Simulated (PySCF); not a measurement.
Choosing a molecule for a target property.

Species are written as SMILES; each is one conformer at its optimised geometry, gas phase, non-relativistic unless stated. Electronic properties by PySCF.

Dipoles, sizes and rotational constants follow the conformer. The torsions of the flexible species, by atom-mapped SMILES:
- `[SiH3:1][S:2][c:3]1[cH:4][cH:5][s:6][cH:7]1`: Si1–S2–C3–C4 -177°
- `[CH3:1]/[C:2](=[CH:3]/[CH2:4][F:5])[CH:6]([Cl:7])[Cl:8]`: C2–C3–C4–F5 0°, C1–C2–C6–Cl7 66°
- `[CH2:1]=[CH:2][C:3](=[O:4])[NH:5][CH3:6]`: C1–C2–C3–O4 0°, C2–C3–N5–C6 180°
- `[CH3:1][O:2][CH2:3][CH2:4][C:5]#[N:6]`: C1–O2–C3–C4 180°, O2–C3–C4–C5 180°
- `[CH3:1][O:2][c:3]1[cH:4][p:5][cH:6][cH:7][p:8]1`: C1–O2–C3–C4 179°
- `[CH3:1][O:2][C@@H:3]([CH3:4])[C:5]#[N:6]`: C1–O2–C3–C4 174°

The conformers of `CC#CC1SCCS1` aren't listed.

Problem. Wanted: HOMO energy above -8.3 eV (CAM-B3LYP/def2-SVPD) and lowest triplet excitation (Tamm–Dancoff) above 3.8 eV (TDA CAM-B3LYP/def2-SVPD), at GFN2-xTB geometries. Which candidate meets both?
A. `C/C(=C/CF)C(Cl)Cl`
B. `[SiH3]SC1=CSC=C1`
C. `CC#CC1SCCS1`
D. `C(#N)[C@H](C)OC`
E. `C=CC(=O)NC`
F. `COc1cpccp1`
G. `C(OC)CC#N`

Solution. C. Computed values:
```csv
species,HOMO energy,lowest triplet excitation (Tamm–Dancoff)
C(#N)[C@H](C)OC,-9.88 eV,6.43 eV
C(OC)CC#N,-9.53 eV,6.53 eV
C/C(=C/CF)C(Cl)Cl,-9.05 eV,4.20 eV
C=CC(=O)NC,-8.83 eV,4.01 eV
COc1cpccp1,-7.83 eV,2.50 eV
CC#CC1SCCS1,-7.63 eV,4.30 eV
[SiH3]SC1=CSC=C1,-7.51 eV,3.68 eV
```

Problem. Wanted: static isotropic polarisability between 60 au and 100 au (CAM-B3LYP/def2-SVPD) and electronic spatial extent ⟨r²⟩ about the centre of nuclear charge below 1400 bohr² (CAM-B3LYP/def2-SVPD), at GFN2-xTB geometries. Which candidate meets both?
A. `C=CC(=O)NC`
B. `COCCC#N`
C. `ClC(/C(C)=C\CF)Cl`
D. `[SiH3]SC1=CSC=C1`
E. `COc1cpccp1`

Solution. A. Computed values:
| species | static isotropic polarisability | electronic spatial extent ⟨r²⟩ about the centre of nuclear charge |
| --- | --- | --- |
| COCCC#N | 57.5 au | 835 bohr² |
| C=CC(=O)NC | 62.1 au | 661 bohr² |
| ClC(/C(C)=C\CF)Cl | 90.5 au | 1481 bohr² |
| [SiH3]SC1=CSC=C1 | 110.6 au | 1530 bohr² |
| COc1cpccp1 | 113.7 au | 1340 bohr² |

Problem. Wanted: dipole moment below 1 D (CAM-B3LYP/def2-SVPD) and HOMO–LUMO gap below 9.2 eV (CAM-B3LYP/def2-SVPD), at GFN2-xTB geometries. Which candidate meets both?
A. `COc1cpccp1`
B. `O([C@H](C#N)C)C`
C. `C=CC(=O)NC`
D. `[SiH3]SC1=CSC=C1`
E. `C/C(=C/CF)C(Cl)Cl`

Solution. D. Computed values:
```
          species  dipole moment  HOMO–LUMO gap
 [SiH3]SC1=CSC=C1         0.83 D        7.97 eV
       COc1cpccp1         1.34 D        6.64 eV
  O([C@H](C#N)C)C         3.27 D       10.88 eV
C/C(=C/CF)C(Cl)Cl         3.50 D        9.43 eV
       C=CC(=O)NC         3.68 D        8.92 eV
```

Problem. Wanted: lowest singlet excitation between 5 eV and 6 eV (TDDFT CAM-B3LYP/def2-SVPD) and smallest rotational constant below 0.85 GHz (GFN2-xTB), at GFN2-xTB geometries. Which candidate meets both?
A. `[SiH3]SC1=CSC=C1`
B. `C=CC(=O)NC`
C. `ClC(/C(C)=C\CF)Cl`
D. `COCCC#N`
E. `COc1cpccp1`

Solution. A. Computed values:
```
          species  lowest singlet excitation  smallest rotational constant
       COc1cpccp1                    4.05 eV                     0.818 GHz
       C=CC(=O)NC                    4.95 eV                     1.859 GHz
 [SiH3]SC1=CSC=C1                    5.18 eV                     0.705 GHz
ClC(/C(C)=C\CF)Cl                    6.64 eV                     0.888 GHz
          COCCC#N                    7.37 eV                     1.362 GHz
```

Cost: 7 timed runs behind this (TDDFT CAM-B3LYP/def2-SVPD; inputs of 13 to 16 atoms) took 19 s to 2.6 min of wall time each (median 34 s), on one thread of Intel Xeon or Intel Xeon Platinum 8375C (where recorded). Some hosts were shared with other jobs.
